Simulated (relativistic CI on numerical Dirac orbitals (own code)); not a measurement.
What each ingredient does to the levels of Lv16+

Base calculation: Dirac-Coulomb-Breit CI, KLI orbitals optimised for each configuration, model QED (radiative potential, 1s self-energy scaled to tabulated hydrogen-like ionisation energies up to Z = 110 and extrapolated), unscaled Slater integrals.

CI space (outside the closed core [Xe] 4f14 5d10): 5f14 6s2 6p6, 5f14 6s2 6p5 6d, 5f14 6s2 6p5 6f, 5f14 6s 6p6 6d, 5f13 6s2 6p6 5g, 5f14 6s2 6p5 7s, 5f13 6s2 6p6 6d, 5f14 6s2 6p5 6g, 5f14 6s 6p6 6f, 5f13 6s2 6p6 7s, 5f14 6s2 6p5 7p, 5f14 6s2 6p5 5g, 5f14 6s 6p6 6g, 5f13 6s2 6p6 7p, 5f13 6s2 6p6 6f, 5f14 6s2 6p5 7d, 5f14 6s2 6p5 8s, 5f14 6p6 6d2, 5f14 6p5 6d3, 5f14 6p5 6d2 6f, 5f13 6p6 5g 6d2, 5f14 6p5 6d2 7s, 5f13 6p6 6d3. Double excitations out of closed p, d and f shells are left out; levels of such configurations are missing from the list, as are those of other unlisted configurations, and high levels can miss mixing partners. These lack a partner that the ground configuration has and come out too high: 5f14 6s2 6p5 6g, 5f13 6s2 6p6 7s, 5f14 6s2 6p5 7p, 5f14 6s2 6p5 5g, 5f13 6s2 6p6 7p.

The lowest level and the first level of each name with at least 55 % of one term (blank where a level has no safe partner in the second run):

| Level | Base (cm⁻¹) | Shift (cm⁻¹) |
| --- | --- | --- |
| 5f14 6s2 6p6 1S_0 | 0 | 0 |
| 5f14 6s2 6p5 6d 3P°_0 | 483257 | -30823 |
| 5f14 6s2 6p5 6d 3P°_1 | 499428 | -46994 |
| 5f14 6s2 6p5 6d 3F°_3 | 509916 | -46013 |
| 5f14 6s2 6p5 6d 3F°_4 | 565579 | -101676 |
| 5f14 6s2 6p5 6d 3D°_3 | 591897 | -100044 |
| 5f14 6s2 6p5 6d 1P°_1 | 636477 |  |
| 5f14 6s2 6p5 7s 3P°_2 | 824851 | +238314 |
| 5f14 6s2 6p5 7s 1P°_1 | 837175 |  |
| 5f13 6s2 6p6 6d 3P°_2 | 977598 | +275355 |
| 5f13 6s2 6p6 6d 3P°_1 | 1049132 | +203820 |
| 5f13 6s2 6p6 6d 3H°_6 | 1051875 | +214395 |
| 5f13 6s2 6p6 6d 3H°_4 | 1053518 |  |
| 5f13 6s2 6p6 6d 1D°_2 | 1059436 |  |
| 5f13 6s2 6p6 6d 3F°_4 | 1067252 |  |
| 5f13 6s2 6p6 6d 3G°_5 | 1069543 |  |
| 5f13 6s2 6p6 6d 1P°_1 | 1079629 |  |
| 5f13 6s2 6p6 6d 3P°_0 | 1109623 | +143329 |
| 5f14 6s2 6p5 6f 3D_1 | 1147048 | -73904 |
| 5f14 6s2 6p5 5g 3F°_2 | 1148546 | -182213 |
| 5f14 6s2 6p5 5g 3F°_3 | 1149933 | -183601 |
| 5f14 6s2 6p5 5g 3H°_6 | 1153124 | -180144 |

At this charge energies of transitions that change n are usually good to better than 1 %, and those within a shell (Δn = 0) to a few per cent.

**Question.** One thing was changed in a second run, which moved the levels as shown. Which?
A. Breit term removed
B. P86 correlation estimate
C. non-relativistic limit
D. configuration mixing switched off
E. QED terms removed

**Answer.** C. Non-relativistic limit. Without relativity the fine structure collapses and s electrons lose their extra binding.

LS names give the leading component of a level, which can be under half, so a name can repeat, a term be missing and a line seem to break the LS rules.

Time and hardware: of two timed runs behind this, the shorter needed 6.4 s of wall time and the longer 8.4 s, on one thread of Intel Xeon Platinum 8259CL (Skylake/Cascade Lake). The hosts were shared with other jobs, which can slow a run.
